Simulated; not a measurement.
`BCC(Cl)Cl` + H–F → `FC(Cl)Cl` + `BC`  (substitution at a C–C bond)

Program: an electronic-structure code. Geometries: PBE0-D4/def2-TZVP. ΔE: electronic, gas phase. CCSD(T)/CBS adds triple-zeta CCSD(T) − MP2 to the extrapolated MP2 energy (def2 sets, frozen cores). This one scheme is used for every species. Functionals use def2-TZVPP. HSE06 is defined as in plane-wave codes. One conformer a species, not always the lowest.

`BCC(Cl)Cl`:

Z-matrix (Å, degrees):
```
C
C 1 1.506
B 1 1.557 2 115.5
H 1 1.094 2 110.2 3 128.7
H 1 1.104 2 108.7 3 -117.2
Cl 2 1.779 1 112.1 3 172.2
Cl 2 1.780 1 110.0 3 -65.0
H 2 1.087 1 112.4 3 52.8
H 3 1.195 1 119.2 2 168.2
H 3 1.196 1 121.3 2 -15.8
```

H–F:

Cartesian coordinates in Å:
```
F -0.338 0.310 -0.034
H 0.338 -0.310 0.034
```

`FC(Cl)Cl`:

Z-matrix (Å, degrees):
```
C
F 1 1.340
Cl 1 1.759 2 109.4
Cl 1 1.759 2 109.4 3 -122.5
H 1 1.088 2 109.7 3 118.7
```

`BC`:

Cartesian coordinates in Å:
```
B -0.551 -0.676 0.109
C 0.364 0.562 -0.054
H -0.524 -1.335 1.110
H -1.258 -1.042 -0.787
H 0.660 1.047 0.878
H 1.291 0.139 -0.480
H 0.018 1.304 -0.776
```

```
           level  ΔE (kJ/mol)  difference from CCSD(T)/CBS
     LDA (SPW92)         37.0                        -20.4
          PBE-D4         35.8                        -21.6
          B97M-V         30.9                        -26.5
      r2SCANh-D4         36.9                        -20.5
      r2SCAN0-D4         41.2                        -16.2
        BHLYP-D4         42.5                        -14.9
         ωB97X-V         38.5                        -18.9
         ωB97M-V         40.8                        -16.6
          B2PLYP         39.1                        -18.3
        PBE-QIDH         50.7                         -6.7
          revPBE         24.1                        -33.3
            BLYP         18.4                        -39.0
           HSE06         36.8                        -20.6
CCSD(T)/def2-SVP         40.2                        -17.2
   HF/def2-TZVPP         31.7                        -25.7
  MP2/def2-QZVPP         66.2                          8.8
     CCSD(T)/CBS         57.4                            0
```

Largest T1 diagnostic among the species: 0.011.

From BLYP to BHLYP (50 % exact exchange), in def2-TZVPP and without D4, ΔE moves by +14.8 kJ/mol. The D4 term adds +11.6 kJ/mol with B3LYP and +6.4 kJ/mol with PBE0; it sums over pairs of atoms, weighted by their polarisabilities, and B3LYP, whose exchange is more repulsive, gets the larger term. In def2-TZVPP, CCSD(T) changes the Hartree–Fock value by +20.6 kJ/mol (the triples alone add +1.6 kJ/mol) and MP2 changes it by +31.5 kJ/mol.

CCSD(T)/CBS has its own doubt, a few kJ/mol and more with outer-core shells, so smaller differences from it don't rank the levels.

B3LYP here is the variant with VWN-RPA as its local correlation; programs differ in this.

Wall times of runs on species here (2 to 10 atoms): CCSD(T)/def2-SVP single point (4 runs), 0.15 to 4 s each; BHLYP-D4/def2-TZVPP single point (4 runs), 0.2 to 3.3 s each; r2SCANh-D4/def2-TZVPP single point (4 runs), 0.45 to 6 s each; wB97X-V/def2-TZVPP single point (4 runs), 0.4 to 8.5 s each; CCSD(T)/def2-TZVPP single point (4 runs), 0.25 s to 2.3 min each; PBE0-D4/def2-TZVP vibrational analysis (4 runs), 1.2 s to 2.4 min each. They ran on 2 to 4 threads of Arm Neoverse V1 (where recorded). Some hosts were shared, so the times are rough. The program was a development build.
